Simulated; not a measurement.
Results of a calculation; reference values are marked as such.
How relativity changes the ionisation of the nobelium ion No57+ ([Kr] 4d9) to No58+ ([Kr] 4d8). Spin-unpolarised spherical Kohn-Sham, BLYP, point nucleus unless stated (finite: rms radius 5.8989 fm), a radial shooting solver on a logarithmic mesh with Libxc functionals. A level marked "c x" has the speed of light scaled by that factor and shares open shells by 2j + 1; other Dirac levels either fill j = l - 1/2 first or share by 2j + 1.

level,E(No57+) (hartree),E(No58+) (hartree),IE (eV),HOMO,<r> HOMO (bohr)
non-rel.,-30374.7328,-30237.9458,3722.2,4d,0.2771
scalar-rel.,-34158.9764,-34021.0426,3753.4,4d,0.2726
"scalar-rel., finite nucleus",-34108.1595,-33970.2174,3753.6,4d,0.2726
"Dirac, 2j+1 shares",-34377.1122,-34239.2599,3751.2,4d5/2,0.2757
"Dirac, low j first",-34378.5288,-34242.1270,3711.7,4d5/2,0.2757
"Dirac, 2j+1 shares, finite nucleus",-34324.7898,-34186.9277,3751.4,4d5/2,0.2757
"Dirac, c x 1.25",-32593.2028,-32455.6687,3742.5,4d5/2,0.2760
"Dirac, c x 3",-30702.8913,-30565.9637,3726.0,4d5/2,0.2769

NIST Atomic Spectra Database: 3705 eV (theoretical). The relativistic part of the total energy of No57+ is -3950 hartree (Dirac, 2j+1 shares, finite nucleus), 13 % of the non-relativistic value. Spin polarisation and multiplet splitting of open shells are left out at every level.

Beside tabulated values, note that relativity, absent from the non-relativistic runs, is large for the heavy elements, and spin-unpolarised runs miss the spin-polarisation part of the exchange energy of open shells, and scalar-relativistic runs lack spin-orbit coupling.

Timing: 16 timed runs behind this took 0.08 to 0.13 s of wall time each (median 0.11 s), on one thread (processor not recorded).
